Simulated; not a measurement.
Reactions of `C[SiH](C)[SeH]`.

Calculated with an electronic-structure code (gas phase, PBE0-D4/def2-TZVP geometries, no zero-point term in ΔE). CCSD(T)/CBS adds triple-zeta CCSD(T) − MP2 to the extrapolated MP2 energy (def2 sets, frozen cores). This one scheme is used for every species. Functionals use def2-TZVPP. For Ge, Se outer-core shells are correlated without core-valence functions, which leaves a few kJ/mol of doubt a bond. Scalar relativity is left out up to krypton. Each species was taken in one conformer, which may not be the lowest.

| reaction | PBE-D4 (kJ/mol) | CCSD(T)/CBS(def2) (kJ/mol) |
| --- | --- | --- |
| `C[SiH](C)[SeH]` + H–F → `C[SiH](F)[SeH]` + CH₄ | -137 | -142 |
| `C[SiH](C)[SeH]` → `C[Si]C` + H₂Se | 298 | 303 |
| `C[SiH](C)[SeH]` + `CNC` → `CN(C)[SiH](C)C` + H₂Se | 24 | 20 |
| `C[SiH](C)[SeH]` + PH₃ → `C[SiH](C)P` + H₂Se | 40 | 48 |
| `C[SiH](C)[SeH]` + GeH₄ → `C[SiH](C)[GeH3]` + H₂Se | 47 | 55 |
| `C[SiH](C)[SeH]` + NH₃ → `C[SiH](N)[SeH]` + CH₄ | -52 | -56 |
| `C[SiH](C)[SeH]` + H₂S → `C[SiH](S)[SeH]` + CH₄ | -69 | -65 |
| `C[SiH](C)[SeH]` + H₂ → H₂Se + `C[SiH2]C` | 53 | 53 |
| `C[SiH](C)[SeH]` + HCl → `C[SiH](Cl)[SeH]` + CH₄ | -105 | -105 |
| `C[SiH](C)[SeH]` → `C[SeH]` + `C[SiH]` | 351 | 355 |

Largest T1 diagnostic: 0.013, for PH₃.

Wall times of runs on species here: PBE0-D4/def2-TZVP vibrational analysis (18 runs), 0.15 s to 3 min each. They ran on 2 to 4 threads of various AMD EPYC, Arm Neoverse and Intel Xeon processors (where recorded). Some shared hosts; development build.
